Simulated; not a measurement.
The numbers below are computed, except where a source is named.
Valence configurations of neutral actinium (all share [Rn]). Level of theory: scalar-relativistic Kohn-Sham, PBE, spin-polarised, spherical densities, finite nucleus; open shells are filled with parallel spins first (spin-orbit coupling, left out, can overturn this in heavy ions); Fermi nuclear charge, rms radius 5.6697 fm (a radial shooting solver on a logarithmic mesh with Libxc functionals). Energies are relative to 6d1 7s2; eigenvalues in eV for spin up.

valence,E (eV),moment (Bohr magnetons),e(6d),e(7p),e(7s)
6d1 7s2,0.000,1,-2.446,-,-4.108
6d0.5 7s2 7p0.5,0.646,1,-3.133,-1.721,-4.674
6d2 7s1,0.899,3,-2.219,-,-4.033
7s2 7p1,1.412,1,-,-2.136,-5.202
6d1 7s1 7p1,2.138,3,-3.513,-2.026,-5.091
6d3,2.730,3,-1.856,-,-
6d2 7p1,3.736,3,-3.079,-1.832,-
6d1 7p2,5.217,3,-4.254,-2.550,-

NIST lists [Rn] 6d1 7s2 as the ground configuration; this level of theory agrees among the configurations tried. The energies are those of spherical high-spin densities, not of single terms. No valid solution was reached for [Rn] 5f1 7s2; [Rn] 5f1 6d1 7s1.

Time and hardware: 10 timed runs behind this (2 unconverged or failed) lasted 0.28 to 3.4 s of wall time each (median 0.32 s), on one thread (processor not recorded).
